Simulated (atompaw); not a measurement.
# PBE PAW (atompaw) dataset for U, scalar-relativistic all-electron reference.

```json
{"Element": "U", "Generator": "atompaw 4.2.0.5", "Type": "PAW", "Functional": "PBE", "Relativity": "scalar-relativistic", "Frozen core": "[Xe] 4f14 5d10", "Valence charge": "14", "Reference configuration": "5f3 6s2 6p6 6d1 7s2 7p0", "Partial waves": "6s (bound): rc 1.85 bohr; 7s (bound): rc 3.00 bohr; 6p (bound): rc 3.00 bohr; 7p (bound, empty): rc 3.00 bohr; 6d (bound): rc 3.00 bohr; 6d channel at 0.25 Ry: rc 3.00 bohr; 5f (bound): rc 3.00 bohr; 5f channel at 0.75 Ry: rc 1.35 bohr", "Local potential": "vpsmatchnc scheme with l = 4 at 0 Ry, radius 2.60 bohr", "Core correction": "smooth core density matched at 2.60 bohr", "Augmentation charge": "besselshape compensation charge, radius 2.85 bohr; PAW radius 3.00 bohr; waves and projectors: custom polynom vanderbiltortho"}
```

All-electron outer shells of the reference configuration (PBE, scalar-relativistic, ld1.x):

| shell | level (eV) | outermost node (bohr) | outermost maximum (bohr) |
| --- | --- | --- | --- |
| 5p | -207.22 | 0.41 | 0.71 |
| 5d | -98.98 | 0.43 | 0.80 |
| 6s | -47.86 | 0.78 | 1.35 |
| 6p | -23.24 | 0.89 | 1.61 |
| 7s | -4.23 | 1.75 | 3.50 |
| 5f | -3.34 | 0.44 | 1.05 |
| 6d | -2.33 | 1.07 | 2.41 |
| 7p | -1.15 | 2.22 | 4.97 |

Task: Estimate the cutoffs (Ry, on a coarse ladder) from which the occupation-weighted sum of valence levels, in a spherical-Bessel basis at the reference potential, stays within 10 and 1 mRy of its value at 400 Ry.

Result: 15 Ry and 25 Ry.

Task: Does the potential have ghost states?

Result: Ghost state, extra bound levels that the all-electron valence spectrum of the same l lacks: s at -17.3 eV. A true bound ghost makes a file unfit for plane-wave use.

Task: Is the overlap operator S = 1 + Σ q|β⟩⟨β| positive definite (Bessel basis up to 400 Ry)?

Result: Yes: its lowest eigenvalue is 0.53 (f channel).

The atompaw run behind this took 19 s of wall time on one thread (processor not recorded).
